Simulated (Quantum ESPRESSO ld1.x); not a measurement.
Question: These are the eigenvalues of the occupied orbitals of an atom or ion with whole-number occupations (eV). Calculated with ld1.x of Quantum ESPRESSO 7.5: Dirac Kohn-Sham, LDA (Slater exchange, Perdew-Zunger correlation), spin-unpolarised, spherical densities, point nucleus.

| orbital | eigenvalue |
|---|---|
| 1s1/2 | -124712 |
| 2s1/2 | -27994.4 |
| 2p1/2 | -27255.3 |
| 2p3/2 | -23168.0 |
| 3s1/2 | -10741.5 |
| 3p1/2 | -10449.4 |
| 3p3/2 | -9389.42 |
| 3d3/2 | -8995.88 |
| 3d5/2 | -8770.44 |

Which element is it, and in what charge state? The configuration may be excited. Open shells, if any, are shared by 2j + 1.

Answer: Z = 93, neptunium, charge +72: Np72+ in [Ar] 3d3. The list shows which subshells hold electrons but not how many an open one holds; the 1s level, -4583.1 hartree, gives Z - s = 95.7 by -(Z - s)^2/2, which with screening and relativity narrows Z to a few neighbours, and the depths of the outer levels then fix element, charge and occupations together.

Cost: the run behind this needed 0.88 s (wall time) on one thread (processor not recorded).
